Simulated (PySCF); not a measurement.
## ³¹P chemical shifts

Rapidly exchanging positions averaged, a single conformation, non-relativistic Hamiltonian, no solvent. σ from GIAO-PBE0/pcSseg-1; geometry from GFN2-xTB; PySCF.

Shieldings were converted by a linear fit to measured shifts: ³¹P (scatter 18.1 ppm rms vs H3PO4, solution or neat liquid). A few per cent of atoms miss by over 2 rms, more outside the fitted compound classes.

Problem. Give the ³¹P shifts of `C=C/P=P\C(C)(C)CC`, `[SiH3]O[SiH2]CO[SiH2]P`, `O[Si@@H]([SiH3])OC[SiH2]P`.

Solution. 
```json
{"compound": "[CH2:1]=[CH:2]/[P:3]=[P:4]\\[C:5]([CH3:6])([CH3:7])[CH2:8][CH3:9]", "environment": "P4: phosphorus bonded to C, P", "δ (ppm)": "544.5"}
{"compound": "[CH2:1]=[CH:2]/[P:3]=[P:4]\\[C:5]([CH3:6])([CH3:7])[CH2:8][CH3:9]", "environment": "P3: phosphorus bonded to C, P", "δ (ppm)": "448.6"}
{"compound": "[SiH3]O[SiH2]CO[SiH2]P", "environment": "phosphorus bonded to Si, 2 H", "δ (ppm)": "-239.4"}
{"compound": "O[Si@@H]([SiH3])OC[SiH2]P", "environment": "phosphorus bonded to Si, 2 H", "δ (ppm)": "-248.9"}
```

Problem. Match the shifts -48.9, -146.5, -224.6, -258.1 ppm to `C=CP1CCCCC1`, `CO[Si@@]([SiH3])(P)O[SiH3]`, `CN(C)[Si@@H]([SiH3])[SiH2]P`, `CC1=C(C)P1C(C)C`.

Solution. -48.9: C=CP1CCCCC1 (phosphorus bonded to 3 C, in a 6-membered ring); -146.5: CC1=C(C)P1C(C)C (phosphorus bonded to 3 C, in a 3-membered ring); -224.6: CO[Si@@]([SiH3])(P)O[SiH3] (phosphorus bonded to Si, 2 H); -258.1: CN(C)[Si@@H]([SiH3])[SiH2]P (phosphorus bonded to Si, 2 H).

Run times: 7 timed runs behind this (PBE0/pcSseg-1 NMR shielding; inputs of 18 to 23 atoms) needed 40 s to 2.6 min of wall time each (median 45 s), on one thread of Arm Neoverse N1 or Arm Neoverse V1 (where recorded). Some hosts were shared with other jobs, which can slow a run.
